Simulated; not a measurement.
Polarisability of the germanium ion Ge4+, [Ar] 3d10, at imaginary frequency. Method: scalar-relativistic Kohn-Sham, LB94 model potential, spin-polarised, spherical densities, finite nucleus; Fermi nuclear charge, rms radius 4.0742 fm; computed with a radial shooting solver on a logarithmic mesh with Libxc functionals. Response by self-consistent Sternheimer equations with the Hartree and adiabatic LDA kernel, the relativistic mass of each level held fixed and spin-orbit coupling left out.

w (hartree)  alpha1(iw) (bohr^3)  alpha2(iw) (bohr^5)
0.00266                   0.8372                1.228
0.0143                    0.8372                1.228
0.0360                    0.8370                1.228
0.0697                    0.8364                1.226
0.118                     0.8349                1.221
0.186                     0.8317                1.210
0.280                     0.8248                1.187
0.413                     0.8110                1.145
0.605                     0.7845                1.072
0.892                     0.7354               0.9582
1.35                      0.6519               0.8052
2.12                      0.5251               0.6229
3.59                      0.3584               0.4192
6.94                      0.1792               0.2105
17.5                     0.04767              0.05386

Static values: alpha1 = 0.8372 bohr^3 (0.1241 angstrom^3; uncoupled 1.013), alpha2 = 1.228 bohr^5, alpha3 = 2.477 bohr^7. C6 = 1.608, C8 = 10.19, triple-dipole C9 = 0.9241 atomic units. One-pole (London) frequency 4 C6 / (3 alpha1^2) = 3.058 hartree, against 3.326 for minus the highest occupied eigenvalue.

Time and hardware: the run behind this took 0.71 s of wall time on one thread (processor not recorded).
